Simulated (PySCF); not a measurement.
Si(H)(Me)(OMe)(NH2) (C₂H₉NOSi), SMILES N[SiH](OC)C. Atoms are numbered in the order given.

```xyz
14

Si     0.3283     0.1084    -0.4396
C      1.8934    -0.8936    -0.2799
N      0.5513     1.6996     0.1986
O     -0.8343    -0.7968     0.3634
C     -2.1605    -0.3720     0.5459
H     -0.1082     0.3154    -1.8530
H      1.7372    -1.9235    -0.6371
H      2.2076    -0.9509     0.7753
H      2.7123    -0.4389    -0.8586
H     -0.0156     2.4802    -0.1146
H      0.9012     1.8522     1.1394
H     -2.7263    -0.3569    -0.4064
H     -2.6723    -1.0670     1.2312
H     -2.2140     0.6431     0.9853
```

The structure is a stationary point at B3LYP-D3(BJ)/def2-SVP. One conformer was computed; it need not be the lowest.

The numbers are results of PBE/def2-TZVP (PySCF), not measurements.

ESP charges are fitted to the potential on shells at 1.4 to 2.0 van der Waals radii. Atomic charges (e):

```csv
atom,meta-Löwdin,IAO,Löwdin,Mulliken,ESP fit
Si1,1.02,1.19,0.03,(withheld),1.02
C2,-0.62,-0.75,-0.44,(withheld),-0.97
N3,-0.73,-0.85,-0.25,-0.59,-1.09
O4,-0.60,-0.63,0.07,(withheld),-0.39
C5,-0.13,-0.21,-0.40,-0.20,-0.19
H6,-0.14,-0.17,-0.04,-0.07,-0.17
H7,0.14,0.17,0.13,0.13,0.22
H8,0.13,0.16,0.13,0.13,0.26
H9,0.14,0.16,0.13,0.13,0.24
H10,0.24,0.27,0.16,(withheld),0.39
H11,0.23,0.27,0.15,(withheld),0.41
H12,0.10,0.13,0.10,0.11,0.08
H13,0.12,0.15,0.11,0.12,0.12
H14,0.09,0.12,0.10,0.09,0.06
```

Question: Fill in the missing entries. (An estimate is asked for; the answer gives what the named calculation found.)

Answer: 
- Si1, Mulliken: 0.45
- C2, Mulliken: -0.46
- O4, Mulliken: -0.30
- H10, Mulliken: 0.23
- H11, Mulliken: 0.22

Computed Mayer and Wiberg (Löwdin basis) orders of the bonds:
```
bond    Mayer  Wiberg
------  -----  ------
Si1–C2   1.03    1.21
Si1–N3   1.20    1.52
Si1–O4   1.16    1.50
O4–C5    1.00    1.56
Si1–H6   0.92    0.89
C2–H7    0.94    0.90
C2–H8    0.94    0.90
C2–H9    0.94    0.90
N3–H10   0.92    0.96
N3–H11   0.92    0.96
C5–H12   0.97    0.94
C5–H13   0.97    0.94
C5–H14   0.96    0.93
```
